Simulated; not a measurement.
`C[N](C)[Sn][NH2]` + HCl → `C[N](C)[Sn][Cl]` + NH₃  (ligand exchange at the Sn–N bond)

Computed with an electronic-structure code on PBE0-D4/def2-TZVP structures; ΔE is electronic, products minus reactants. CCSD(T)/CBS adds triple-zeta CCSD(T) − MP2 to the extrapolated MP2 energy (def2 sets, frozen cores). This one scheme is used for every species. Functionals use def2-TZVPP. B3LYP here is the variant with VWN-RPA as its local correlation; programs differ in this. HSE06 is defined as in plane-wave codes. def2 core potentials past Kr. For Sn outer-core shells are correlated without core-valence functions, which leaves a few kJ/mol of doubt a bond. Each species was taken in one conformer, which may not be the lowest.

Q: Is it downhill or uphill in electronic energy at CCSD(T)/CBS, and by how much? (Estimate.)

A: The calculation gave: Downhill: ΔE = -115.7 kJ/mol.

Q: What do these levels give: revPBE-D4, B97M-V, B3LYP-D4, HSE06-D4, BHLYP-D4, PBE, PBE0, BHLYP, RPA@PBE/def2-TZVPP, MP2/def2-TZVPP, SCS-MP2/def2-TZVPP, MP2/CBS(def2)? (Estimate.)

A: the program gave: revPBE-D4 -116.7, B97M-V -123.5, B3LYP-D4 -119.6, HSE06-D4 -120.1, BHLYP-D4 -121.9, PBE -118.7, PBE0 -119.9, BHLYP -121.0, RPA@PBE/def2-TZVPP -106.1, MP2/def2-TZVPP -112.5, SCS-MP2/def2-TZVPP -111.9, MP2/CBS(def2) -118.5 kJ/mol.

Largest T1 diagnostic among the species: 0.017.

In def2-TZVPP, CCSD(T) changes the Hartree–Fock value by +13.3 kJ/mol (the triples alone add +0.3 kJ/mol) and MP2 changes it by +10.5 kJ/mol. Leaving LDA and LC-ωPBE aside and taking each functional with its dispersion term where it has one, the values, not all of them listed here, spread over 9.5 kJ/mol, from B97M-V to CAM-B3LYP-D4. LDA lies +8.5 kJ/mol from PBE without D4.

Wall-clock times of runs on species here (2 to 13 atoms): revPBE-D4/def2-TZVPP single point (4 runs), 0.2 to 2.8 s each; BHLYP-D4/def2-TZVPP single point (4 runs), 0.25 to 4.5 s each; B97M-V/def2-TZVPP single point (4 runs), 0.7 to 11 s each; CCSD(T)/def2-TZVPP single point (4 runs), 0.25 s to 5.4 min each. They ran on 2 to 4 threads of various AMD EPYC, Arm Neoverse and Intel Xeon processors (where recorded). Some hosts were shared with other jobs. The program was a development build.
